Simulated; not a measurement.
Reactions of C2H10AlBSi, SMILES `C[SiH2][B](C)[AlH2]`.

Calculated with an electronic-structure code (gas phase, PBE0-D4/def2-TZVP geometries, no zero-point term in ΔE). CCSD(T)/CBS is the MP2 limit (def2-TZVPP, def2-QZVPP) plus CCSD(T) − MP2 in def2-TZVPP, frozen cores. This one scheme is used for every species. For Se outer-core shells are correlated without core-valence functions, which leaves a few kJ/mol of doubt a bond. Scalar relativity is left out up to krypton. Each species was taken in one conformer, which may not be the lowest. Close contacts that the SMILES don't draw, and that count in the energies: Cl···Al 2.55 Å in `C[O][AlH][CH2]Cl`; Cl···Al 2.46 Å in `C[SiH2][AlH][CH2]Cl`.

Question: Order these by ΔE at CCSD(T)/CBS, lowest first. (An estimate is asked.)
A. `C[SiH2][B](C)[AlH2]` + `C[O][AlH][CH2]Cl` → `C[SiH2][AlH][CH2]Cl` + `CO[B](C)[AlH2]`
B. `C[SiH2][B](C)[AlH2]` + `COCF` → `CO[B](C)[AlH2]` + `C[SiH2]CF`
C. `C[SiH2][B](C)[AlH2]` + `N[SiH](O)O` → `C[SiH2]N[SiH](O)O` + `C[BH][AlH2]`
D. `C[SiH2][B](C)[AlH2]` + `C[NH][ZnH]` → `C[SiH2][NH][ZnH]` + `C[B](C)[AlH2]`
E. `C[SiH2][B](C)[AlH2]` + `N[SiH2][SiH2][SeH]` → `C[SiH2][B](N)[AlH2]` + `C[SiH2][SiH2][SeH]`
F. `C[SiH2][B](C)[AlH2]` + `[SiH3]B([SiH3])[SiH3]` → `C[SiH2][B]([AlH2])[SiH3]` + `CB([SiH3])[SiH3]`
G. `C[SiH2][B](C)[AlH2]` + CH₄ → `C[SiH2]C` + `C[BH][AlH2]`
H. `C[SiH2][B](C)[AlH2]` + `C=C=C=N` → `C=C=C=[N][AlH2]` + `CB[SiH2]C`

Answer: D (-176.5 kJ/mol), B (-166.3 kJ/mol), H (-140.2 kJ/mol), E (-94.4 kJ/mol), C (-71.5 kJ/mol), A (-26.3 kJ/mol), F (-16.3 kJ/mol), G (-5.4 kJ/mol).

Largest T1 diagnostic: 0.016, for `C=C=C=[N][AlH2]`.

Wall-clock times of runs on species here (5 to 15 atoms): PBE0-D4/def2-TZVPP single point (23 runs), 0.25 to 13 s each on 2 to 4 threads, plus one NVIDIA H100 GPU for 2 of the runs; PBE0-D4/def2-TZVP vibrational analysis (14 runs), 1.7 s to 3.7 min each on 2 to 4 threads, plus one NVIDIA H100 GPU for one of the runs. They ran on various AMD EPYC, Arm Neoverse and Intel Xeon processors (where recorded). Some hosts and some GPUs were shared, and the program was a development build.
